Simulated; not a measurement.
Reactions of `CC[Si]Br`.

Gas-phase electronic energies from the program, PBE0-D4/def2-TZVP geometries. CCSD(T)/CBS is the MP2 limit (def2-TZVPP, def2-QZVPP) plus CCSD(T) − MP2 in def2-TZVPP, frozen cores. This one scheme is used for every species. For Br outer-core shells are correlated without core-valence functions, which leaves a few kJ/mol of doubt a bond. Scalar relativity is left out up to krypton. Each species was taken in one conformer, which may not be the lowest.

```tsv
reaction	CCSD(T)/CBS(def2) (eV)
`CC[Si]Br` + dimethylamine → `CN(C)[Si]Br` + ethane	-1.46
`CC[Si]Br` → `[SiH3]/C=C/Br`	0.99
`CC[Si]Br` + CH₃OH → `CCOC` + `[SiH]Br`	?
`CC[Si]Br` + H₂ → `C[Si]Br` + CH₄	?
`CC[Si]Br` + `O[Si]1(F)C=N1` → `O[Si]Br` + `CC[Si]1(F)C=N1`	-0.67
`CC[Si]Br` → `C=C[SiH2]Br`	-0.51
`CC[Si]Br` + `C=CC(F)S` → `C=CC(C)(F)S` + `C[Si]Br`	-0.31
`CC[Si]Br` + `SCc1ccccc1` → `CCSCc1ccccc1` + `[SiH]Br`	0.42
`CC[Si]Br` + H₂ → `[SiH]Br` + ethane	-0.17
`CC[Si]Br` + NH₃ → `CC[Si]N` + HBr	?
```

**Question.** Fill in the missing values. (Best estimate.)

**Answer.** The program gave: `CC[Si]Br` + CH₃OH → `CCOC` + `[SiH]Br`: +0.72 eV; `CC[Si]Br` + H₂ → `C[Si]Br` + CH₄: -0.81 eV; `CC[Si]Br` + NH₃ → `CC[Si]N` + HBr: +0.24 eV.

Largest T1 diagnostic: 0.013, for `O[Si]1(F)C=N1`.

Wall-clock times of runs on species here: PBE0-D4/def2-TZVP vibrational analysis (18 runs), 0.15 s to 5.2 min each. They ran on 2 to 4 threads of various AMD EPYC, Arm Neoverse and Intel Xeon processors (where recorded), plus one NVIDIA H100 GPU for one of the runs. Some shared hosts and GPUs; development build.
